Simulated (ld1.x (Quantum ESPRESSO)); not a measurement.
Logarithmic derivatives: Ag, TM

ld1.x (Quantum ESPRESSO) 7.5 input, shortened:

```
&input
   title='Ag', zed=47., rel=2, dft='REVPBE', iswitch=3,
   config='[Kr] 4d10 5s0.75 5p0.25', rel_dist='average'
 /
 &inputp
   pseudotype=2, tm=.true., lloc=2,
   nlcc=.false.
 /
3
4S  1  0   2.00   0.00  1.00  1.00  0.0
4P  2  1   6.00   0.00  1.55  1.55  0.0
4D  3  2  10.00   0.00  1.90  1.90  0.0
 &test
   configts(1)='4s2 4p6 4d10 5s0.75 5p0.25'
 /
```

Open shells are filled in proportion to 2j + 1 (rel_dist='average').

Occupied shells without a wave of their own: 5p, 5s. They enter only through the test configuration that unscreens the potential.

The phase is arctan(r·u′/u) with u = r·R(r), unwrapped; energies in Ry, scanned from -9 to 5 Ry. A pole is an energy at which the radial function vanishes at the test radius. The pseudo phase is shifted by a multiple of π to meet the all-electron one at the reference energy, and phase errors are pseudo minus all-electron; the curves can meet again beyond the range given. Levels narrower than the energy grid can be missing from the lists of poles.

| channel | radius (bohr) | reference energy (Ry) | poles, all-electron | poles, pseudo | unbroken range about the reference energy with phases within 0.05 rad | phase error 1 Ry above the reference energy (rad) |
| --- | --- | --- | --- | --- | --- | --- |
| s | 2.05 | -7.02 | -6.93 | -6.93, 4.67 | the whole range | +0.001 |
| p1/2 | 2.05 | -4.60 | -4.43 | -4.43 | below 1.4 | +0.001 |
| p3/2 | 2.05 | -4.23 | -4.02 | -4.02 | below 1.6 | +0.001 |
| d3/2 | 2.05 | -0.61 | 0.10 | 0.15 | not even at the reference energy | +0.014 |
| d5/2 | 2.05 | -0.57 | 0.17 | 0.15 | -0.6 to 3.2 | -0.002 |

The potential misses its own reference levels by up to 0.3 eV.

Phases in the p1/2 channel:

```json
{"E (Ry)": "-9.00", "all-electron": "1.394", "pseudo": "1.395"}
{"E (Ry)": "-8.76", "all-electron": "1.391", "pseudo": "1.391"}
{"E (Ry)": "-8.52", "all-electron": "1.387", "pseudo": "1.388"}
{"E (Ry)": "-8.28", "all-electron": "1.384", "pseudo": "1.384"}
{"E (Ry)": "-8.04", "all-electron": "1.380", "pseudo": "1.381"}
{"E (Ry)": "-7.80", "all-electron": "1.376", "pseudo": "1.376"}
{"E (Ry)": "-7.56", "all-electron": "1.371", "pseudo": "1.372"}
{"E (Ry)": "-7.32", "all-electron": "1.366", "pseudo": "1.367"}
{"E (Ry)": "-7.08", "all-electron": "1.360", "pseudo": "1.361"}
{"E (Ry)": "-6.84", "all-electron": "1.354", "pseudo": "1.354"}
{"E (Ry)": "-6.60", "all-electron": "1.346", "pseudo": "1.347"}
{"E (Ry)": "-6.36", "all-electron": "1.337", "pseudo": "1.338"}
{"E (Ry)": "-6.12", "all-electron": "1.326", "pseudo": "1.327"}
{"E (Ry)": "-5.88", "all-electron": "1.311", "pseudo": "1.312"}
{"E (Ry)": "-5.64", "all-electron": "1.290", "pseudo": "1.291"}
{"E (Ry)": "-5.40", "all-electron": "1.258", "pseudo": "1.259"}
{"E (Ry)": "-5.16", "all-electron": "1.192", "pseudo": "1.194"}
{"E (Ry)": "-4.92", "all-electron": "0.978", "pseudo": "0.981"}
{"E (Ry)": "-4.68", "all-electron": "-0.920", "pseudo": "-0.919"}
{"E (Ry)": "-4.44", "all-electron": "-1.563", "pseudo": "-1.563"}
{"E (Ry)": "-4.20", "all-electron": "-1.671", "pseudo": "-1.671"}
{"E (Ry)": "-3.96", "all-electron": "-1.718", "pseudo": "-1.717"}
{"E (Ry)": "-3.72", "all-electron": "-1.746", "pseudo": "-1.745"}
{"E (Ry)": "-3.48", "all-electron": "-1.767", "pseudo": "-1.766"}
{"E (Ry)": "-3.24", "all-electron": "-1.784", "pseudo": "-1.783"}
{"E (Ry)": "-3.00", "all-electron": "-1.800", "pseudo": "-1.798"}
{"E (Ry)": "-2.76", "all-electron": "-1.815", "pseudo": "-1.813"}
{"E (Ry)": "-2.52", "all-electron": "-1.830", "pseudo": "-1.828"}
{"E (Ry)": "-2.28", "all-electron": "-1.845", "pseudo": "-1.843"}
{"E (Ry)": "-2.04", "all-electron": "-1.861", "pseudo": "-1.859"}
{"E (Ry)": "-1.80", "all-electron": "-1.879", "pseudo": "-1.876"}
{"E (Ry)": "-1.56", "all-electron": "-1.898", "pseudo": "-1.895"}
{"E (Ry)": "-1.32", "all-electron": "-1.920", "pseudo": "-1.917"}
{"E (Ry)": "-1.08", "all-electron": "-1.945", "pseudo": "-1.942"}
{"E (Ry)": "-0.84", "all-electron": "-1.973", "pseudo": "-1.970"}
{"E (Ry)": "-0.60", "all-electron": "-2.007", "pseudo": "-2.004"}
{"E (Ry)": "-0.36", "all-electron": "-2.047", "pseudo": "-2.044"}
{"E (Ry)": "-0.12", "all-electron": "-2.096", "pseudo": "-2.094"}
{"E (Ry)": "0.12", "all-electron": "-2.158", "pseudo": "-2.156"}
{"E (Ry)": "0.36", "all-electron": "-2.236", "pseudo": "-2.236"}
{"E (Ry)": "0.60", "all-electron": "-2.339", "pseudo": "-2.342"}
{"E (Ry)": "0.84", "all-electron": "-2.476", "pseudo": "-2.486"}
{"E (Ry)": "1.08", "all-electron": "-2.660", "pseudo": "-2.681"}
{"E (Ry)": "1.32", "all-electron": "-2.901", "pseudo": "-2.940"}
{"E (Ry)": "1.56", "all-electron": "-3.189", "pseudo": "-3.248"}
{"E (Ry)": "1.80", "all-electron": "-3.488", "pseudo": "-3.558"}
{"E (Ry)": "2.04", "all-electron": "-3.749", "pseudo": "-3.820"}
{"E (Ry)": "2.28", "all-electron": "-3.954", "pseudo": "-4.019"}
{"E (Ry)": "2.52", "all-electron": "-4.108", "pseudo": "-4.165"}
{"E (Ry)": "2.76", "all-electron": "-4.222", "pseudo": "-4.273"}
{"E (Ry)": "3.00", "all-electron": "-4.309", "pseudo": "-4.355"}
{"E (Ry)": "3.24", "all-electron": "-4.376", "pseudo": "-4.418"}
{"E (Ry)": "3.48", "all-electron": "-4.430", "pseudo": "-4.469"}
{"E (Ry)": "3.72", "all-electron": "-4.473", "pseudo": "-4.510"}
{"E (Ry)": "3.96", "all-electron": "-4.509", "pseudo": "-4.544"}
{"E (Ry)": "4.20", "all-electron": "-4.539", "pseudo": "-4.574"}
{"E (Ry)": "4.44", "all-electron": "-4.565", "pseudo": "-4.599"}
{"E (Ry)": "4.68", "all-electron": "-4.588", "pseudo": "-4.621"}
{"E (Ry)": "4.92", "all-electron": "-4.608", "pseudo": "-4.641"}
```

The run behind this took 5.4 s of wall time on one thread (processor not recorded).
